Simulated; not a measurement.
Values are calculated unless marked as measured or tabulated.
All-electron atom: Fl I in [Rn] 5f13 6d10 7s2 7p3 (a chosen configuration; the ground configuration is not known). Code: a radial shooting solver on a logarithmic mesh with Libxc functionals. Model: scalar-relativistic Kohn-Sham, PBE, spin-polarised, spherical densities, finite nucleus; open shells are filled with parallel spins first (spin-orbit coupling, left out, can overturn this in heavy ions); Fermi nuclear charge, rms radius 6.1 fm (estimated from 0.836 A^(1/3) + 0.57 fm).

Normalised radial functions P(r) = r R(r), r in bohr:

```
   r/bohr * 7s up (the largest magnitude, 0.822, reaches the edge; | marks zero)
0.0008349                             | *
  0.00115                             | *
 0.001596                             | *
 0.002198                             |  *
 0.003027                             |  *
 0.004168                             | *
  0.00574                             | *
 0.007905                             |*
  0.01089                            *|
  0.01499                           * |
  0.02081                         *   |
  0.02866                          *  |
  0.03947                            *|
  0.05436                             |  *
  0.07485                             |    *
   0.1031                             | *
    0.142                        *    |
   0.1955                       *     |
   0.2714                             |   *
   0.3737                             |        *
   0.5147                          *  |
   0.7088               *             |
   0.9761                          *  |
    1.344                             |                 *
    1.851                             |                          *
    2.549                             |                   *
    3.539                             |        *
    4.873                             | *
    6.711                             *
    9.242                             *
```

7s up: eigenvalue -18.314 eV, 6 radial nodes at r = 0.00965, 0.0430, 0.112, 0.242, 0.488, 1.03 bohr, <r> = 2.10 bohr, 90 % of the charge inside 3.03 bohr.

Cost: the run behind this took 0.41 s on one thread (processor not recorded).
